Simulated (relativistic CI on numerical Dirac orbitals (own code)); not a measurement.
Ts XLVII: what numerical and physical settings do to a radial Dirac CI calculation

Reference input:

```
atom Ts  Z=117  charge=46  electrons=71
nucleus A=294  rms_radius_fm=6.1289
hamiltonian dirac-coulomb  breit=on  qed=on  c_scale=1
orbitals kli  potential=per-configuration
slater_scale 1
correlation none
mixing on
grid step=0.0125 r_max=5.5
scf mixing=0.4 start=green max_iterations=150 tolerance=2e-08 node_fill=0.05
configurations
  [Xe] 4f14 5d3
  [Xe] 4f14 5d2 5f
  [Kr] 4d10 4f14 5s2 5p5 5d4
  [Xe] 4f14 5d 5f2
  [Xe] 4f14 5d2 6s
end
```

Computed lowest total energy -52195.48295 Ha, first excitation 401624.5 cm⁻¹, 55 SCF steps. Runs with settings changed; * marks those that are bad on purpose (the QED terms keep the true α when c is scaled):

```tsv
Changed	Outcome	Lowest level	ΔE (Ha)	First excitation (cm⁻¹)	SCF steps	Message
nuclear radius 7.9676 fm, speed of light × 10	converged	5p6.5d3 4F_3/2	7900	1478.3	55	
start potential bare	converged	5p6.5d3 2D_3/2	-2.47e-08	401624.5	60	
speed of light × 10	converged	5p6.5d3 4F_3/2	7900	1478.3	55	
nuclear radius 7.9676 fm, grid step 0.008, Breit term off	converged	5p6.5d3 2D_3/2	-2.85	408003.1	55	
nuclear radius 61.289 fm *	converged	5p6.5d3 2D_3/2	2350	406520.8	55	
SCF tolerance 0.05 *	converged	5p6.5d3 2D_3/2	0.00559	401445.2	25
```
